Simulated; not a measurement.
Reaction R1 + R2 → P1, each structure at its B3LYP-D3(BJ)/def2-TZVP stationary point, reached from a drawn start; harmonic modes at that level show minima.
R1: H atom, charge 0, multiplicity 2.
R2, CF4 (SMILES FC(F)(F)F) (charge 0, multiplicity 1):
| atom | x (Å) | y (Å) | z (Å) |
|---|---|---|---|
| C | 0.0000 | 0.0000 | 0.0000 |
| F | 0.7656 | 0.7656 | 0.7656 |
| F | 0.7656 | -0.7656 | -0.7656 |
| F | -0.7656 | 0.7656 | -0.7656 |
| F | -0.7656 | -0.7656 | 0.7656 |
P1, CHF4 (SMILES FC(F)(F)F.[H]) (charge 0, multiplicity 2):
```json
[
 {"atom": "C", "x (Å)": "-0.4285", "y (Å)": "-0.4285", "z (Å)": "-0.4285"},
 {"atom": "F", "x (Å)": "0.3370", "y (Å)": "0.3373", "z (Å)": "0.3373"},
 {"atom": "F", "x (Å)": "0.3373", "y (Å)": "-1.1939", "z (Å)": "-1.1939"},
 {"atom": "F", "x (Å)": "-1.1940", "y (Å)": "0.3371", "z (Å)": "-1.1941"},
 {"atom": "F", "x (Å)": "-1.1940", "y (Å)": "-1.1941", "z (Å)": "0.3371"},
 {"atom": "H", "x (Å)": "2.1425", "y (Å)": "2.1423", "z (Å)": "2.1423"}
]
```

P less R. No zero-point or thermal terms; singlets are restricted closed shells; open shells are unrestricted. One arrangement of each flexible species, with no search for the lowest. No counterpoise correction.

Cores are frozen in the correlated methods. CBS: X⁻³ extrapolation of the correlation energy, Hartree–Fock from the larger set.

Run with an electronic-structure code. Each number belongs to the level named beside it.

PBE/def2-TZVPPD gives -0.11 kcal/mol for the reaction energy.

Q: Where do these levels fall relative to PBE: r2SCAN/def2-TZVPPD, PBE0/def2-TZVPPD, wB97M-V/def2-TZVPPD, B2PLYP/def2-TZVPPD, MP2/CBS(aug-cc-pVTZ, aug-cc-pVQZ), MP2/CBS(aug-cc-pVTZ, aug-cc-pVQZ) + ΔCCSD(T)/aug-cc-pVDZ.

A: r2SCAN/def2-TZVPPD 0.00; PBE0/def2-TZVPPD 0.07; wB97M-V/def2-TZVPPD 0.12; B2PLYP/def2-TZVPPD 0.10; MP2/CBS(aug-cc-pVTZ, aug-cc-pVQZ) 0.06; MP2/CBS(aug-cc-pVTZ, aug-cc-pVQZ) + ΔCCSD(T)/aug-cc-pVDZ 0.01 kcal/mol. These are differences from PBE: r2SCAN matches it to the digits shown and the other five lie above it; the widest gap is to wB97M-V/def2-TZVPPD.
